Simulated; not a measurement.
Input file:

```yaml
crystal:
  periodic: [false, false, false]
  atoms:
    - { symbol: Ga, position_ang: [-1.75246, 0.354272, -0.04256] }
    - { symbol: H, position_ang: [-2.651847, -0.710352, 0.660045] }
    - { symbol: Cl, position_ang: [-1.580269, 0.489647, -2.199283] }
    - { symbol: Cl, position_ang: [-0.984313, 2.087892, 1.021135] }
    - { symbol: H, position_ang: [-0.035785, -0.81356, 0.25382] }
    - { symbol: Si, position_ang: [1.434199, -0.418979, 0.106585] }
    - { symbol: H, position_ang: [1.949788, -0.180049, 1.492526] }
    - { symbol: H, position_ang: [2.095847, -1.604653, -0.534657] }
    - { symbol: H, position_ang: [1.52484, 0.795881, -0.757611] }
basis:
  gaussian: { orbitals: def2-SVP }
hamiltonian:
  xc: pbe
  dispersion: d4
neb:
  order_check: false
  images: 9
  f_tol: 0.05
  max_iterations: 60
  final_atoms:
    - { symbol: Ga, position_ang: [-0.64796324, 0.80673321, -0.42018839] }
    - { symbol: H, position_ang: [-1.82635612, -1.04547265, 1.12447856] }
    - { symbol: Cl, position_ang: [-1.74028778, 0.5063325, -2.27115845] }
    - { symbol: Cl, position_ang: [-1.68444235, 2.08265617, 1.00061075] }
    - { symbol: H, position_ang: [-1.69039321, -1.55310547, 0.55872671] }
    - { symbol: Si, position_ang: [1.55516328, -0.06719036, -0.04957043] }
    - { symbol: H, position_ang: [1.83288371, -0.13249627, 1.42533019] }
    - { symbol: H, position_ang: [1.6495646, -1.43986886, -0.65444921] }
    - { symbol: H, position_ang: [2.55183111, 0.84251073, -0.71377974] }
  initial_path:
    images:
      - { positions_ang: [[-1.75246, 0.354272, -0.04256], [-2.651847, -0.710352, 0.660045], [-1.580269, 0.489647, -2.199283], [-0.984313, 2.087892, 1.021135], [-0.035785, -0.81356, 0.25382], [1.434199, -0.418979, 0.106585], [1.949788, -0.180049, 1.492526], [2.095847, -1.604653, -0.534657], [1.52484, 0.795881, -0.757611]] }
      - { positions_ang: [[-1.61736162, 0.46546927, -0.12738617], [-2.33675149, -0.72711782, 0.65336206], [-1.73320047, 0.49317181, -2.18234486], [-1.19678669, 2.07566898, 1.02822679], [-0.05764222, -0.86381183, 0.33967008], [1.42042481, -0.3754849, 0.07738517], [1.84845039, -0.17881955, 1.48196562], [1.92125355, -1.59126178, -0.56061896], [1.75161375, 0.70228481, -0.71025972]] }
      - { positions_ang: [[-1.48226324, 0.57666653, -0.21221235], [-2.02165598, -0.74388364, 0.64667912], [-1.88613195, 0.49669662, -2.16540673], [-1.40926038, 2.06344597, 1.03531858], [-0.07949945, -0.91406365, 0.42552016], [1.40665061, -0.3319908, 0.04818535], [1.74711278, -0.17759009, 1.47140523], [1.7466601, -1.57787056, -0.58658091], [1.9783875, 0.60868861, -0.66290845]] }
      - { positions_ang: [[-1.34716486, 0.6878638, -0.29703852], [-1.70656048, -0.76064946, 0.63999617], [-2.03906342, 0.50022144, -2.14846859], [-1.62173406, 2.05122295, 1.04241037], [-0.10135667, -0.96431548, 0.51137023], [1.39287642, -0.28849669, 0.01898552], [1.64577517, -0.17636064, 1.46084485], [1.57206666, -1.56447933, -0.61254287], [2.20516124, 0.51509242, -0.61555717]] }
      - { positions_ang: [[-1.21206648, 0.79906107, -0.38186469], [-1.39146497, -0.77741528, 0.63331323], [-2.19199489, 0.50374625, -2.13153045], [-1.83420775, 2.03899994, 1.04950217], [-0.12321389, -1.01456731, 0.59722031], [1.37910223, -0.24500259, -0.0102143], [1.54443756, -0.17513119, 1.45028446], [1.39747321, -1.55108811, -0.63850482], [2.43193499, 0.42149622, -0.5682059]] }
      - { positions_ang: [[-1.0769681, 0.91025834, -0.46669087], [-1.07636946, -0.7941811, 0.62663029], [-2.34492637, 0.50727106, -2.11459232], [-2.04668144, 2.02677692, 1.05659396], [-0.14507112, -1.06481913, 0.68307039], [1.36532804, -0.20150849, -0.03941413], [1.44309994, -0.17390173, 1.43972408], [1.22287976, -1.53769689, -0.66446678], [2.65870874, 0.32790003, -0.52085462]] }
      - { positions_ang: [[-0.99116713, 0.88955331, -0.45739037], [-1.22636679, -0.84443941, 0.72619994], [-2.22399865, 0.50708335, -2.14590554], [-1.97423362, 2.03795277, 1.04539731], [-0.45413553, -1.1624764, 0.65820165], [1.40329509, -0.17464486, -0.04144539], [1.5210567, -0.16562064, 1.4368453], [1.30821673, -1.51813128, -0.66246326], [2.63733321, 0.43082217, -0.55943965]] }
      - { positions_ang: [[-0.90536615, 0.86884829, -0.44808987], [-1.37636413, -0.89469772, 0.8257696], [-2.10307093, 0.50689564, -2.17721877], [-1.90178581, 2.04912862, 1.03420067], [-0.76319995, -1.26013367, 0.63333292], [1.44126214, -0.14778124, -0.04347665], [1.59901345, -0.15733955, 1.43396653], [1.3935537, -1.49856568, -0.66045975], [2.61595769, 0.53374431, -0.59802467]] }
      - { positions_ang: [[-0.81956518, 0.84814326, -0.43878938], [-1.52636146, -0.94495603, 0.92533925], [-1.98214321, 0.50670793, -2.208532], [-1.82933799, 2.06030447, 1.02300403], [-1.07226437, -1.35779093, 0.60846418], [1.47922918, -0.12091761, -0.04550791], [1.6769702, -0.14905846, 1.43108775], [1.47889066, -1.47900007, -0.65845624], [2.59458216, 0.63666645, -0.6366097]] }
      - { positions_ang: [[-0.73376421, 0.82743824, -0.42948888], [-1.67635879, -0.99521434, 1.02490891], [-1.8612155, 0.50652021, -2.23984522], [-1.75689017, 2.07148032, 1.01180739], [-1.38132879, -1.4554482, 0.58359545], [1.51719623, -0.09405398, -0.04753917], [1.75492696, -0.14077736, 1.42820897], [1.56422763, -1.45943447, -0.65645272], [2.57320663, 0.73958859, -0.67519472]] }
      - { positions_ang: [[-0.64796324, 0.80673321, -0.42018839], [-1.82635612, -1.04547265, 1.12447856], [-1.74028778, 0.5063325, -2.27115845], [-1.68444235, 2.08265617, 1.00061075], [-1.69039321, -1.55310547, 0.55872671], [1.55516328, -0.06719036, -0.04957043], [1.83288371, -0.13249627, 1.42533019], [1.6495646, -1.43986886, -0.65444921], [2.55183111, 0.84251073, -0.71377974]] }
```

Run as:

```bash
$ dft run input.yaml --threads 2 --pin off --max-ram 3072MiB --backend cpu --events-out ev --progress --plain --runs-dir out
```

Hardware: 2 threads of Intel(R) Xeon(R) 6975P-C (Granite Rapids), on a shared host.

**Question.** Roughly how long does this run take, and how much memory?

**Answer.** 100 s, with a peak of 0.18 GiB, for 10 band iterations.
